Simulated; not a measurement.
Values are calculated unless marked as measured or tabulated.
Charge is removed step by step from the 6p down level of Np3+, starting from [Hg] 5f4 6p(up 3, down 3). Level of theory: scalar-relativistic Kohn-Sham, PBE, spin-polarised, spherical densities, finite nucleus; open shells are filled with parallel spins first (spin-orbit coupling, left out, can overturn this in heavy ions); Fermi nuclear charge, rms radius 5.7436 fm (a radial shooting solver on a logarithmic mesh with Libxc functionals).

| removed (e) | E - E(0) (eV) | eigenvalue (eV) | E minus straight line (eV) |
|---|---|---|---|
| 0 | 0.000 | -45.607 | 0.000 |
| 0.125 | 5.783 | -47.013 | -0.622 |
| 0.25 | 11.743 | -48.426 | -1.068 |
| 0.375 | 17.879 | -49.846 | -1.337 |
| 0.5 | 24.193 | -51.272 | -1.428 |
| 0.625 | 30.686 | -52.704 | -1.341 |
| 0.75 | 37.358 | -54.142 | -1.074 |
| 0.875 | 44.210 | -55.585 | -0.627 |
| 1 | 51.242 | -57.034 | 0.000 |

Removing the whole electron costs 51.242 eV by Delta-SCF, against 45.607 eV from minus the eigenvalue at the starting occupation. Slater's transition state (half an electron removed) gives 51.272 eV. Integrating minus the eigenvalue over the occupation (Janak's theorem) gives 51.288 eV. In this scalar-relativistic scheme the density is built from large components alone, so the theorem holds only approximately. The mean slope of the eigenvalue, de/dn, is 11.4 eV per electron.

Time and hardware: 9 timed runs behind this needed 0.34 to 0.35 s of wall time each (median 0.34 s), on one thread (processor not recorded).
